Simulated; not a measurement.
Someone meant to run the program with CCSD/STO-3G on C₄H₇O (SMILES C[CH]C(C)=O), doublet (typed; the unrestricted solution is spin-contaminated), at a GFN2-xTB geometry.

The input:
Input:
```yaml
crystal:
  periodic: [false, false, false]
  atoms:
    - {symbol: C, position_ang: [-1.98606156, 0.38777513, -0.02319402]}
    - {symbol: C, position_ang: [-0.63409118, 0.43769205, 0.54985105]}
    - {symbol: C, position_ang: [0.48260492, -0.15837745, -0.10825148]}
    - {symbol: C, position_ang: [1.81371040, -0.02607270, 0.60358398]}
    - {symbol: O, position_ang: [0.37954257, -0.74434792, -1.18547737]}
    - {symbol: H, position_ang: [-1.96593829, -0.14902495, -0.96898695]}
    - {symbol: H, position_ang: [-2.37617628, 1.39690193, -0.18006052]}
    - {symbol: H, position_ang: [-2.67898810, -0.10345583, 0.66504900]}
    - {symbol: H, position_ang: [-0.48396581, 0.93925237, 1.49408330]}
    - {symbol: H, position_ang: [1.75744172, -0.48877297, 1.58687357]}
    - {symbol: H, position_ang: [2.59133250, -0.51130391, 0.02076336]}
    - {symbol: H, position_ang: [2.06297815, 1.02508457, 0.73416001]}
basis:
  gaussian:
    orbitals: STO-3G
magnetization: {spin_polarized: true, initial_magnetization: 1}
correlation: {method: "DLPNO-CCSD(T)"}
```

The log (banner, timings and long lists left out):

```
Error: YAML parse error: error: line 20 column 23: unknown variant `DLPNO-CCSD(T)`, expected one of mp2, rpa, ccsd, ccsd_t, bccd, bccd_t, ccsdt, ccsdt_q, ccsdt_q_b, ccsdtq, fci, sc_nevpt2, fic_nevpt4_sd, fic_mrcisd_q, fic_mrcisd_q_relaxed
  --> <input>:20:23
   |
18 |     orbitals: STO-3G
19 | magnetization: {spin_polarized: true, initial_magnetization: 1}
20 | correlation: {method: "DLPNO-CCSD(T)"}
   |                       ^ unknown variant `DLPNO-CCSD(T)`, expected one of mp2, rpa, ccsd, ccsd_t, bccd, bccd_t, ccsdt, ccsdt_q, ccsdt_q_b, ccsdtq, fci, sc_nevpt2, fic_nevpt4_sd, fic_mrcisd_q, fic_mrcisd_q_relaxed
```

### Question
Why isn't this the intended calculation, and what should change?

### Answer
The method is typed as another program's keyword, `DLPNO-CCSD(T)`, which also names a different method: a local approximation to CCSD with perturbative triples, not the plain CCSD intended. The program stops before any SCF cycle: `Error: YAML parse error: error: line 20 column 23: unknown variant 'DLPNO-CCSD(T)', expected one of mp2, rpa, ccsd, ccsd_t, bccd, bccd_t, ccsdt, ccsdt_q, ccsdt_q_b, ccsdtq, fci, sc_nevpt2, fic_nevpt4_sd, fic_mrcisd_q, fic_mrcisd_q_relaxed`. Mend: ccsd.
```diff
 magnetization: {spin_polarized: true, initial_magnetization: 1}
-correlation: {method: "DLPNO-CCSD(T)"}
+correlation: {method: ccsd}
```
The mended run converges to -227.80215 Eh.
